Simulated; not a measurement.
Reactions of C₃H₉N (`CCCN`).

Calculated with an electronic-structure code (gas phase, PBE0-D4/def2-TZVP geometries, no zero-point term in ΔE). CCSD(T)/CBS adds triple-zeta CCSD(T) − MP2 to the extrapolated MP2 energy (def2 sets, frozen cores). This one scheme is used for every species. Functionals use def2-TZVPP. Triplets are unrestricted, without spin–orbit coupling. For Ge outer-core shells are correlated without core-valence functions, which leaves a few kJ/mol of doubt a bond. Scalar relativity is left out up to krypton. Each species was taken in one conformer, which may not be the lowest.

| reaction | ωB97M-V (kJ/mol) | PBE0-D4 (kJ/mol) |
| --- | --- | --- |
| `CCCN` + `CCC#CCC` → `CCC#CCCCCC` + NH₃ | -37 | -35 |
| `CCCN` + `BN` → `BNCCN` + CH₄ | 7 | 6 |
| `CCCN` + `[CH3][GeH]([OH])[F]` → `CC[O][GeH]([CH3])[F]` + CH₃NH₂ | 47 | 48 |
| `CCCN` → ethylmethylamine | 25 | 25 |
| `CCCN` → `[CH2]` (triplet) + `CCN` | 437 | 432 |

(1) Give the CCSD(T)/CBS values in the same order. (Estimate.)

Largest T1 diagnostic: 0.012, for `BN`.

Results:

(1) The program gave: -41, 8, 49, 26, 435 kJ/mol.

Wall-clock times of runs on species here: PBE0-D4/def2-TZVP vibrational analysis (9 runs), 1.7 s to 3.6 min each. They ran on 2 to 4 threads of AMD EPYC 7R13 or Arm Neoverse V1 (where recorded), plus one NVIDIA H100 GPU for one of the runs. Some shared hosts and GPUs; development build.
